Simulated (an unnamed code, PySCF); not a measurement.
Energy difference R1 + R2 → P1, each structure at its B3LYP-D3(BJ)/def2-TZVP stationary point, reached from a drawn start; harmonic modes at that level show minima.
R1, H2O (SMILES O) (charge 0, multiplicity 1):
```xyz
3

O      0.0000     0.0000     0.3896
H      0.0000     0.7650    -0.1949
H      0.0000    -0.7650    -0.1949
```
R2, CH5O2 (SMILES C[O].O) (charge 0, multiplicity 2):
```xyz
8

C     -0.72209    -0.47476    -0.89952
O     -0.71184     0.84519    -0.54960
H      0.28078    -0.91977    -0.83419
H     -1.30473    -0.98980    -0.10992
H     -1.20473    -0.66850    -1.86387
O      1.29275     0.35528     1.43945
H      0.63926     0.80197     0.87866
H      1.73060     1.05049     1.93889
```
P1, CH7O3 (SMILES C[O].O.O) (charge 0, multiplicity 2):
```csv
atom,x (Å),y (Å),z (Å)
C,0.0227,-0.7103,-1.4919
O,0.8621,0.3569,-1.4613
H,0.4554,-1.5893,-0.9874
H,-0.8333,-0.4458,-0.8239
H,-0.3488,-0.9538,-2.4932
O,1.0919,0.9571,1.2738
H,1.2482,0.8011,0.3222
H,1.8326,0.5612,1.7425
O,-1.5280,-0.0106,1.1592
H,-2.1551,0.6882,1.3688
H,-0.6478,0.3453,1.3913
```

```json
[
 {"level": "BLYP/def2-TZVPPD", "reaction energy (kcal/mol)": "-7.56", "minus MP2/CBS(aug-cc-pVTZ, aug-cc-pVQZ) + ΔCCSD(T)/aug-cc-pVDZ": "0.24", "cost": "×0.9"},
 {"level": "r2SCAN-D3(BJ)/def2-TZVPPD", "reaction energy (kcal/mol)": "-9.04", "minus MP2/CBS(aug-cc-pVTZ, aug-cc-pVQZ) + ΔCCSD(T)/aug-cc-pVDZ": "-1.24", "cost": "×2"},
 {"level": "B97M-V/def2-TZVPPD", "reaction energy (kcal/mol)": "-8.17", "minus MP2/CBS(aug-cc-pVTZ, aug-cc-pVQZ) + ΔCCSD(T)/aug-cc-pVDZ": "-0.37", "cost": "×3"},
 {"level": "B3LYP-D4/def2-TZVPPD", "reaction energy (kcal/mol)": "-8.63", "minus MP2/CBS(aug-cc-pVTZ, aug-cc-pVQZ) + ΔCCSD(T)/aug-cc-pVDZ": "-0.84", "cost": "×2"},
 {"level": "BHLYP-D3(BJ)/def2-TZVPPD", "reaction energy (kcal/mol)": "-7.97", "minus MP2/CBS(aug-cc-pVTZ, aug-cc-pVQZ) + ΔCCSD(T)/aug-cc-pVDZ": "-0.17", "cost": "×1"},
 {"level": "BHLYP-D4/def2-TZVPPD", "reaction energy (kcal/mol)": "-7.82", "minus MP2/CBS(aug-cc-pVTZ, aug-cc-pVQZ) + ΔCCSD(T)/aug-cc-pVDZ": "-0.02", "cost": "×1"},
 {"level": "CAM-B3LYP-D3(BJ)/def2-TZVPPD", "reaction energy (kcal/mol)": "-9.07", "minus MP2/CBS(aug-cc-pVTZ, aug-cc-pVQZ) + ΔCCSD(T)/aug-cc-pVDZ": "-1.27", "cost": "×2"},
 {"level": "CAM-B3LYP-D4/def2-TZVPPD", "reaction energy (kcal/mol)": "-9.10", "minus MP2/CBS(aug-cc-pVTZ, aug-cc-pVQZ) + ΔCCSD(T)/aug-cc-pVDZ": "-1.30", "cost": "×2"},
 {"level": "wB97X-V/def2-TZVPPD", "reaction energy (kcal/mol)": "-7.94", "minus MP2/CBS(aug-cc-pVTZ, aug-cc-pVQZ) + ΔCCSD(T)/aug-cc-pVDZ": "-0.15", "cost": "×3"},
 {"level": "B2PLYP-D3(BJ)/def2-TZVPPD", "reaction energy (kcal/mol)": "-8.06", "minus MP2/CBS(aug-cc-pVTZ, aug-cc-pVQZ) + ΔCCSD(T)/aug-cc-pVDZ": "-0.26", "cost": "×2"},
 {"level": "B2PLYP-D4/def2-TZVPPD", "reaction energy (kcal/mol)": "-8.02", "minus MP2/CBS(aug-cc-pVTZ, aug-cc-pVQZ) + ΔCCSD(T)/aug-cc-pVDZ": "-0.22", "cost": "×2"},
 {"level": "MP2/aug-cc-pVQZ", "reaction energy (kcal/mol)": "-7.49", "minus MP2/CBS(aug-cc-pVTZ, aug-cc-pVQZ) + ΔCCSD(T)/aug-cc-pVDZ": "0.31", "cost": "×3"},
 {"level": "SCS-MP2/aug-cc-pVDZ", "reaction energy (kcal/mol)": "-6.56", "minus MP2/CBS(aug-cc-pVTZ, aug-cc-pVQZ) + ΔCCSD(T)/aug-cc-pVDZ": "1.23", "cost": "-"},
 {"level": "MP2/CBS(aug-cc-pVTZ, aug-cc-pVQZ) + ΔCCSD(T)/aug-cc-pVDZ", "reaction energy (kcal/mol)": "-7.80", "minus MP2/CBS(aug-cc-pVTZ, aug-cc-pVQZ) + ΔCCSD(T)/aug-cc-pVDZ": "0.00", "cost": "×10"}
]
```

 The comparison column counts from a level with limits of its own.

P less R. No zero-point or thermal terms; singlets are restricted closed shells; open shells are unrestricted. One arrangement of each flexible species, with no search for the lowest. No counterpoise correction.

Correlated levels freeze the cores. CBS(a, b) extrapolates the correlation energy as X⁻³ and adds the Hartree–Fock energy of set b.

The values were computed with the unnamed code (Gaussian orbitals); PySCF for the D3/D4 terms. Each number belongs to the level named beside it.

Costs are rough ratios of core time to PBE/def2-TZVPPD (about 30 s over the structures, on one shared machine); a dash marks a level with no comparable run of its own.

The unnamed code is a first-principles code.
